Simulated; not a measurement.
Program: an electronic-structure code.

Input file:

```yaml
crystal:
  periodic: [false, false, false]
  atoms:
    - { symbol: Si, position_ang: [-0.192766, -0.241641, 0.554247] }
    - { symbol: Si, position_ang: [0.341912, 0.196291, 2.709349] }
    - { symbol: H, position_ang: [-0.793075, 0.044334, 3.554675] }
    - { symbol: H, position_ang: [1.351196, -0.695758, 3.169015] }
    - { symbol: H, position_ang: [0.827367, 1.526065, 2.850838] }
    - { symbol: O, position_ang: [1.058923, 0.038891, -0.468595] }
    - { symbol: Si, position_ang: [1.834008, -1.093099, -1.393466] }
    - { symbol: H, position_ang: [0.972441, -1.63779, -2.388712] }
    - { symbol: H, position_ang: [2.920167, -0.439338, -2.040816] }
    - { symbol: H, position_ang: [2.350412, -2.158045, -0.600448] }
    - { symbol: O, position_ang: [-1.451067, 0.702447, 0.090802] }
    - { symbol: Si, position_ang: [-1.805666, 1.244334, -1.429434] }
    - { symbol: H, position_ang: [-1.950234, 0.154313, -2.336873] }
    - { symbol: H, position_ang: [-3.034312, 1.958951, -1.36364] }
    - { symbol: H, position_ang: [-0.791598, 2.110384, -1.930435] }
    - { symbol: O, position_ang: [-0.580533, -1.812057, 0.274353] }
    - { symbol: Si, position_ang: [-1.902039, -2.676943, 0.751859] }
    - { symbol: H, position_ang: [-2.014874, -2.673781, 2.172951] }
    - { symbol: H, position_ang: [-3.103035, -2.135967, 0.208846] }
    - { symbol: H, position_ang: [-1.744827, -4.016291, 0.298684] }
basis:
  gaussian: { orbitals: STO-3G }
hamiltonian:
  xc: hf
md:
  timestep: 0.25
  n_steps: 25
  ensemble: NVE
  temperature: 500.0
  initial_velocities: maxwell_boltzmann
  seed: 800501
  masses: [{ species: H, mass: 2.014 }]
```

Launched with:

```bash
$ dft run input.yaml --threads 1 --pin off --max-ram 2048MiB --backend cpu --events-out ev --progress --plain --runs-dir out
```

Problem. Does this input run?

Solution. The program refused the input.

```
Error: YAML parse error: error: line 31 column 13: unknown variant `NVE`, expected one of nve, nve_milne, nvt_langevin, nvt_nose_hoover, npt_langevin
  --> <input>:31:13
   |
29 |   timestep: 0.25
30 |   n_steps: 25
31 |   ensemble: NVE
   |             ^ unknown variant `NVE`, expected one of nve, nve_milne, nvt_langevin, nvt_nose_hoover, npt_langevin
32 |   temperature: 500.0
33 |   initial_velocities: maxwell_boltzmann
```

The run behind this (20 atoms in its input) lasted 0.03 s of wall time on one thread of Intel Xeon Platinum 8259CL (Skylake/Cascade Lake). The host was shared with other jobs. The program was a development build.
